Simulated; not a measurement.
Saddle point of CH6ClMgN, singlet (CH₅N ([CH3][NH2]) + MgHCl ([MgH][Cl]) → CH₄ClMgN ([CH3][NH][Mg][Cl]) + H₂; bonds formed: H2–H4; dative contacts that become bonds: Mg1–N5; bonds broken: Mg1–H2, H4–N5), PBE0-D4/def2-TZVP structure:

```
10
angstrom
Mg -0.8546 -0.2545 -1.4393
H 1.0696 -0.3714 -1.7520
Cl -2.5495 -0.9459 -2.6413
H 0.9125 0.1317 -0.9626
N 0.0205 0.6341 0.1018
C 0.2856 -0.0512 1.3563
H 0.0166 1.6368 0.2447
H 0.5139 -1.1066 1.1594
H 1.1506 0.3638 1.8851
H -0.5652 -0.0367 2.0479
```

Energies are electronic, without zero-point energy. Barriers and step energies count from the start structure reached by relaxing down the imaginary mode; all methods use the PBE0-D4 structures, on which another method's saddle can fall below an end. Basis: def2-TZVPP, with def2-QZVPP for the basis limit; cores frozen in the correlated methods. The outer core shell of Li, Na, Mg and K is correlated. The def2 sets are not built for correlating such inner shells, so the correlated values are less sure here. B3LYP uses VWN-RPA correlation. Extrapolation: Hartree–Fock as exp(−7.88 √X), correlation as X^−2.97.

```csv
method,barrier (kJ/mol),step energy (kJ/mol)
SPW92,92.2,79.8
PBE-D4,102.6,71.3
BLYP-D4,108.6,67.2
r2SCAN-D4,108.9,72.6
B97M-V,133.6,97.6
PBE0-D4,?,79.9
B3LYP-D4,?,74.7
r2SCAN0-D4,122.0,79.0
BHLYP-D4,141.0,84.8
CAM-B3LYP-D4,128.7,79.7
wB97X-V,133.0,80.4
wB97M-V,131.9,78.4
B2PLYP,?,70.3
PBE-QIDH,125.8,77.7
RPA on PBE,128.6,75.0
HF,176.2,96.0
MP2,119.8,64.9
CCSD,137.1,77.9
CCSD(T),129.3,74.3
```

**Question.** Fill in the withheld barriers. (To be estimated.)

**Answer.** By the calculation: B3LYP-D4 121.3; PBE0-D4 118.9; B2PLYP 121.5 kJ/mol. Each is the energy of the saddle less that of the start structure, by the same method.

For comparison, the barrier by CCSD(T) at an estimated basis limit (MP2 extrapolated from triple and quadruple zeta, plus CCSD(T) − MP2 in triple zeta) is 123.4 kJ/mol.

The T1 diagnostic stays at or below 0.010.

Labels in which every atom is bracketed show which atoms are joined, not bond orders.

For scale, one of the runs: CCSD(T)/def2-TZVPP, 220 basis functions, launched by `dft run in.yaml --threads 4 --pin off --events-out ev --progress --plain --max-ram 9574MiB`. Hardware: 4 CPU threads of a Oxide Virtual Turin-like, shared host. Wall time 61 s; peak host memory 3.7 GiB.
